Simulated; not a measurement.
A set of 12 reactions (substitution), with CCSD(T)/CBS values in kJ/mol:

```tsv
reaction	ΔE
`C[CH2][GeH2][NH2]` + CH₃SH → `CCSC` + `[NH2][GeH3]`	26.7
`CS[Si](O)(O)F` + `[CH3][Al]([NH2])[Cl]` → `C[NH][Al]([CH3])[Cl]` + `O[Si](O)(F)S`	32.7
`CC(C)CC(C)O` + `NC=O` → `CC(O)NC=O` + `CC(C)C`	9.0
`FCC(F)(F)OCC(F)(F)F` + H₂Se → `FC(F)(F)[SeH]` + `COC(F)(F)CF`	39.3
`C[CH2][In]([NH2])[NH2]` + `[OH][Ti]12345678([F])([C@H]9[C@@H]1[C@@H]2[C@@H]3[C@H]94)[C@H]1[C@@H]5[C@@H]6[C@@H]7[C@H]18` → `C[O][Ti]12345678([F])([C@H]9[C@@H]1[C@@H]2[C@@H]3[C@H]94)[C@H]1[C@@H]5[C@@H]6[C@@H]7[C@H]18` + `[CH3][In]([NH2])[NH2]`	34.3
`CC(C)C=O` + `[OH][In]([OH])[SH]` → `C[O][In]([OH])[SH]` + `CCC=O`	72.0
`O=CC(F)(F)Br` + HBr → `FC(F)(Br)Br` + `C=O`	55.8
`C[SiH]1[SiH2]CS1` + `N#CCCO` → `COCCC#N` + `C1[SiH2][SiH2]S1`	85.7
`BN(C=C)[SiH2]Cl` + `N[CH2][GaH2]` → `C=CN[CH2][GaH2]` + `BN[SiH2]Cl`	-60.5
`FCC(F)(F)OCC(F)(F)F` + CH₃OH → `COC(F)(F)CF` + `OCC(F)(F)F`	-16.7
`CS[SiH2]CF` + `[NH2][Ge]([F])([F])[F]` → `C[NH][Ge]([F])([F])[F]` + `FC[SiH2]S`	27.8
`CCSP` + `CNC` → `CCN(C)C` + `PS`	7.3
```

Gas-phase electronic energies from the program, PBE0-D4/def2-TZVP geometries. CCSD(T)/CBS adds triple-zeta CCSD(T) − MP2 to the extrapolated MP2 energy (def2 sets, frozen cores). This one scheme is used for every species. Functionals use def2-TZVPP. def2 core potentials past Kr. For Br, Ga, Ge, In, Se, Ti outer-core shells are correlated without core-valence functions, which leaves a few kJ/mol of doubt a bond. Scalar relativity is left out up to krypton. Each species was taken in one conformer, which may not be the lowest.

Q: Give the mean, mean absolute and largest difference (level minus CCSD(T)/CBS, kJ/mol) for: PBE-D4, r2SCAN-D4, PBE0-D4, ωB97X-V, B2PLYP, PBE, HF/def2-TZVPP, MP2/def2-TZVPP, SCS-MP2/def2-TZVPP, HF/def2-QZVPP, MP2/def2-QZVPP, SCS-MP2/def2-QZVPP, MP2/CBS(def2), CCSD/CBS(def2). (Estimate.)

A: the program gave:
| level | mean | mean absolute | largest |
| --- | --- | --- | --- |
| PBE-D4 | -4.0 | 4.7 | -13.4 |
| r2SCAN-D4 | -3.1 | 4.0 | -18.6 |
| PBE0-D4 | -2.0 | 2.8 | -11.1 |
| ωB97X-V | -2.8 | 2.9 | -6.8 |
| B2PLYP | -2.9 | 3.2 | -6.8 |
| PBE | -4.5 | 5.4 | -13.6 |
| HF/def2-TZVPP | -1.7 | 9.3 | 18.0 |
| MP2/def2-TZVPP | 0.0 | 2.2 | -9.3 |
| SCS-MP2/def2-TZVPP | -1.3 | 1.4 | -4.5 |
| HF/def2-QZVPP | -1.7 | 9.6 | 19.9 |
| MP2/def2-QZVPP | 0.8 | 2.8 | -6.6 |
| SCS-MP2/def2-QZVPP | -0.4 | 1.4 | 2.7 |
| MP2/CBS(def2) | 1.3 | 3.8 | 6.7 |
| CCSD/CBS(def2) | 0.6 | 1.5 | 5.4 |

The largest T1 diagnostic in the set is 0.019, for `C[O][Ti]12345678([F])([C@H]9[C@@H]1[C@@H]2[C@@H]3[C@H]94)[C@H]1[C@@H]5[C@@H]6[C@@H]7[C@H]18` (customary mark 0.02).

CCSD(T)/CBS is a level of theory with its own doubt, and the functionals carry their triple-zeta basis error, so these figures describe this set and don't rank the functionals.

Wall times of runs on species here (2 to 27 atoms): PBE-D4/def2-TZVPP single point (46 runs), 0.35 to 10 s each on 2 to 11 threads, plus one NVIDIA H100 GPU for 5 of the runs; wB97X-V/def2-TZVPP single point (46 runs), 0.75 to 19 s each on 2 to 11 threads, plus one NVIDIA H100 GPU for 5 of the runs; MP2/def2-QZVPP single point (39 runs), 5.5 to 38 s each on 2 to 11 threads, plus one NVIDIA H100 GPU for 7 of the runs; PBE0-D4/def2-TZVP vibrational analysis (40 runs), 3.5 s to 5 min each on 2 to 4 threads, plus one NVIDIA H100 GPU for 2 of the runs. They ran on various AMD EPYC, Arm Neoverse and Intel Xeon processors (where recorded). Some hosts and some GPUs were shared with other jobs. The program was a development build.
